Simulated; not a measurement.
The numbers below are computed, except where a source is named.
Q: All-electron atom: Bh I in [Rn] 5f14 6d5 7s2. Code: a radial shooting solver on a logarithmic mesh with Libxc functionals. Model: scalar-relativistic Kohn-Sham, PBEsol, spin-polarised, spherical densities, finite nucleus; open shells are filled with parallel spins first (spin-orbit coupling, left out, can overturn this in heavy ions); Fermi nuclear charge, rms radius 5.97 fm (estimated from 0.836 A^(1/3) + 0.57 fm); hard spherical wall at 3 bohr. Some entries of the table are withheld. Estimate them.

orbital,occ.,eigenvalue (eV),<r^2> (bohr^2),r(max) (bohr)
1s down,1,-169788.3,0.0001650,0.005942
1s up,1,-169788.3,0.0001650,0.005942
2s up,1,-33783.66,0.002414,0.03749
2s down,1,-33783.49,0.002414,0.03749
2p up,3,-26184.65,0.002397,0.03390
2p down,3,-26184.50,0.002397,0.03390
3s up,1,-8914.618,0.01560,0.1077
3s down,1,-8914.557,0.01560,0.1077
3p up,3,-6871.901,0.01808,0.1147
3p down,3,-6871.837,0.01808,0.1147
3d up,5,-5505.732,0.01533,0.09467
3d down,5,-5505.618,0.01533,0.09468
4s up,1,-2457.074,0.07000,0.2386
4s down,1,-2456.939,0.07000,0.2386
4p up,3,-1794.581,0.08636,0.2633
4p down,3,-1794.456,0.08636,0.2633
4d up,5,-1274.209,0.09312,0.2658
4d down,5,-1274.060,0.09312,0.2658
4f up,7,-772.4264,0.08551,0.2250
4f down,7,-772.2862,0.08550,0.2250
5s up,1,-586.1843,0.2757,0.4789
5s down,1,-585.8613,0.2757,0.4789
5p up,3,-368.8147,0.3644,0.5431
5p down,3,-368.5324,0.3644,0.5431
5d up,5,-184.0971,0.4793,0.6004
5d down,5,-183.8134,0.4784,0.6005
6s up,1,-78.0838,1.269,0.9797
6s down,1,-76.6410,1.250,0.9760
6p up,3,-26.2977,2.000,1.207
6p down,3,-23.6908,1.967,1.196
5f up,7,-15.6088,0.8447,0.6881
5f down,7,-14.8733,0.8245,0.6873
6d up,5,15.0811,3.025,1.615
6d down,0,18.4677,3.012,1.603
7s up,1,20.9041,3.826,2.025
7s down,1,24.0379,3.846,2.026
7p up,0,46.8814,(1),2.209
7p down,0,49.5029,(2),2.210
6f up,0,(3),3.862,(4)
6f down,0,(5),3.888,(6)
7d up,0,84.5417,3.723,2.356
7d down,0,86.9300,3.732,2.358

A: 
(1) 7p up <r^2> (bohr^2): 3.942
(2) 7p down <r^2> (bohr^2): 3.972
(3) 6f up eigenvalue (eV): 53.4387
(4) 6f up r(max) (bohr): 2.044
(5) 6f down eigenvalue (eV): 56.6979
(6) 6f down r(max) (bohr): 2.048

Time and hardware: the calculation behind this took 0.43 s of wall time on one thread (processor not recorded).
